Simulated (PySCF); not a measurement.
Electron correlation in Pa(2+) (protactinium, charge +2)

[Rn] 5f2 6d1, one real determinant. Calculation: PySCF 2.14, in cc-pVDZ-X2C; the spin-free X2C one-electron Hamiltonian (Gaussian nucleus). Frozen: [Xe] 4f14 5d10; 11 electrons correlated.

```tsv
level	correlation energy (mhartree)
CCSD	-242.13
(T)	-8.29
CCSD(T)	-250.42
```

Diagnostics: T1 = 0.023, D1 = 0.1011, largest double amplitude 0.063.

**Question.** Is a single reference adequate?

**Answer.** Yes, within this model without spin-orbit coupling: T1 lies below 0.03 and no double amplitude reaches 0.07.

The reference is one real determinant that mixes LS terms of this configuration.
